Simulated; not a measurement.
**A relaxation, step by step**

CH$_{4}$BFO, singlet, PBE0-D4/def2-TZVP. Settings:

```yaml
hamiltonian: {xc: pbe0, dispersion: d4}
relax: {f_tol: 0.005, max_steps: 200}
```

Start, a step off a saddle point along its unstable mode:

B1  (-0.014, -0.828, -0.200)
H2  (0.391, -0.862, -1.282)
O3  (-1.209, -0.051, -0.067)
C4  (-0.191, 0.786, 0.290)
H5  (0.821, 0.113, -0.534)
F6  (0.397, -1.765, 0.687)
H7  (-0.100, 1.700, -0.269)
H8  (-0.094, 0.908, 1.375)
(Å)

```csv
step,energy less the last (meV),largest force component (eV/Å)
1,2591.3,1.853
2,2002.9,1.635
3,1518.2,1.723
4,1259.1,2.235
5,1011.8,1.615
6,885.1,1.993
7,670.2,1.734
8,505.8,0.502
9,451.5,0.679
10,407.5,1.040
11,243.8,0.691
12,93.0,0.448
13,51.2,0.824
14,6.6,0.443
15,4.0,0.430
16,0.0,0.021
17,0.0,0.003
```

Step 2, positions (Å) and forces (eV/Å):

```
atom       x       y       z      Fx      Fy      Fz
  B1  -0.003  -0.828  -0.215  -0.586  -1.635  -1.155
  H2   0.356  -0.967  -1.359  -0.010  -0.366  -0.100
  O3  -1.206  -0.068  -0.086   0.278   0.048   0.396
  C4  -0.205   0.804   0.273   1.036  -0.100  -0.321
  H5   0.853   0.202  -0.368  -0.648   1.512   1.330
  F6   0.366  -1.764   0.686  -0.080   0.394   0.128
  H7  -0.158   1.741  -0.280  -0.089   0.113  -0.023
  H8  -0.004   0.880   1.349   0.099   0.034  -0.257
```

Step 12, positions (Å) and forces (eV/Å):

| atom | x | y | z | Fx | Fy | Fz |
| --- | --- | --- | --- | --- | --- | --- |
| B1 | -0.086 | -1.325 | -0.310 | -0.048 | 0.068 | 0.072 |
| H2 | 0.645 | -1.281 | -1.282 | -0.170 | -0.093 | 0.411 |
| O3 | -0.548 | -0.230 | 0.318 | 0.293 | 0.027 | 0.060 |
| C4 | 0.015 | 1.075 | 0.264 | 0.048 | -0.266 | 0.192 |
| H5 | 0.940 | 1.126 | -0.328 | -0.207 | -0.158 | 0.022 |
| F6 | -0.493 | -2.503 | 0.181 | 0.142 | 0.448 | -0.426 |
| H7 | -0.716 | 1.775 | -0.144 | -0.027 | -0.049 | -0.018 |
| H8 | 0.244 | 1.362 | 1.301 | -0.031 | 0.023 | -0.312 |

Step 16, positions (Å) and forces (eV/Å):

```
atom       x       y       z      Fx      Fy      Fz
  B1  -0.068  -1.297  -0.258  -0.011  -0.021   0.006
  H2   0.818  -1.215  -1.061   0.001   0.004   0.001
  O3  -0.530  -0.246   0.431   0.002   0.000  -0.004
  C4   0.003   1.050   0.257   0.010   0.009  -0.005
  H5   0.816   1.058  -0.474  -0.001  -0.004  -0.002
  F6  -0.629  -2.475  -0.029   0.006   0.008  -0.005
  H7  -0.791   1.718  -0.082  -0.004   0.001   0.005
  H8   0.381   1.408   1.216  -0.003   0.003   0.003
```

Last step (17):

| atom | x (Å) | y (Å) | z (Å) |
| --- | --- | --- | --- |
| B1 | -0.0680 | -1.2977 | -0.2578 |
| H2 | 0.8214 | -1.2157 | -1.0573 |
| O3 | -0.5311 | -0.2457 | 0.4289 |
| C4 | 0.0033 | 1.0506 | 0.2565 |
| H5 | 0.8138 | 1.0579 | -0.4774 |
| F6 | -0.6303 | -2.4753 | -0.0305 |
| H7 | -0.7917 | 1.7192 | -0.0782 |
| H8 | 0.3825 | 1.4067 | 1.2157 |

The run took about 41 s on 2 CPU threads of an Intel Xeon Platinum 8488C (shared host).
